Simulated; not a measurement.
The same ligand exchange along the group B, Al, Ga.

Program: an electronic-structure code. Geometries: PBE0-D4/def2-TZVP. ΔE: electronic, gas phase. CCSD(T)/CBS is the MP2 limit (def2-TZVPP, def2-QZVPP) plus CCSD(T) − MP2 in def2-TZVPP, frozen cores. This one scheme is used for every species. DFT in def2-TZVPP. For Ga outer-core shells are correlated without core-valence functions, which leaves a few kJ/mol of doubt a bond. Scalar relativity is left out up to krypton. One conformer a species, not always the lowest.

| reaction | B97M-V (eV) | PBE0-D4 (eV) | ωB97X-V (eV) | LDA (SPW92) (eV) |
| --- | --- | --- | --- | --- |
| `ClBCl` + CH₃SH → `CSBCl` + HCl | -0.02 | -0.04 | 0.02 | -0.09 |
| `[Cl][AlH][Cl]` + CH₃SH → `C[S][AlH][Cl]` + HCl | 0.56 | 0.51 | 0.58 | 0.45 |
| `[Cl][GaH][Cl]` + CH₃SH → `C[S][GaH][Cl]` + HCl | 0.27 | 0.23 | 0.30 | 0.14 |

**Question.** Give the CCSD(T)/CBS values in the same order. (An estimate is asked.)

**Answer.** The calculation gave: -0.02, 0.54, 0.22 eV.

Largest T1 diagnostic: 0.013, for `CSBCl`.

Wall times of runs on species here: PBE0-D4/def2-TZVP vibrational analysis (8 runs), 1.5 s to 2.1 min each. They ran on 2 to 4 threads of various AMD EPYC, Arm Neoverse and Intel Xeon processors (where recorded). Some shared hosts; development build.
